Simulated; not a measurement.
B$_{2}$Cl$_{2}$H$_{4}$S$_{2}$, SMILES `Cl[B@H-]1[SH+][B@@H-](Cl)[SH+]1`. Total charge 0; spin multiplicity 1.

Cartesian coordinates in Å:
```
Cl -0.574 2.739 -0.663
B -0.495 0.947 -0.734
S 1.335 0.224 -0.714
B 0.485 -1.115 0.451
Cl 1.499 -1.621 1.843
S -1.030 0.056 0.950
H -1.059 0.423 -1.646
H 1.813 1.015 0.267
H 0.085 -1.983 -0.263
H -2.059 -0.687 0.508
```

**Question.** What are the harmonic wavenumbers in cm⁻¹ at PBE0-D4/def2-TZVP (finite differences of forces, unscaled)? (Estimate.)

**Answer.** The calculation gave: 41, 162, 219, 229, 243, 293, 456, 492, 528, 601, 681, 682, 724, 767, 817, 821, 962, 1002, 1020, 1038, 2621, 2626, 2677, 2705.

**Question.** Is this a minimum?

**Answer.** Yes, all 24 modes are real.

**Question.** Give the ideal-gas thermochemistry at 298.15 K and 1 bar (rigid rotor, harmonic oscillator; point group Cs, symmetry number 1).

**Answer.** Zero-point energy 134.0 kJ/mol; H(298) − E = 157.1 kJ/mol; entropy 376.8 J/(mol·K), of which translation 172.2, rotation 123.9, vibration 80.7; G(298) − E = 44.8 kJ/mol. Modes under 100 cm⁻¹ are hindered rotations or soft bends, so the harmonic entropy is rough.

Wall-clock times of runs on this molecule (10 atoms): PBE0-D4/def2-TZVP relaxation, 42 s; PBE0-D4/def2-TZVP vibrational analysis, 3.4 min. They ran on 4 threads (processor not recorded). The program was a development build.
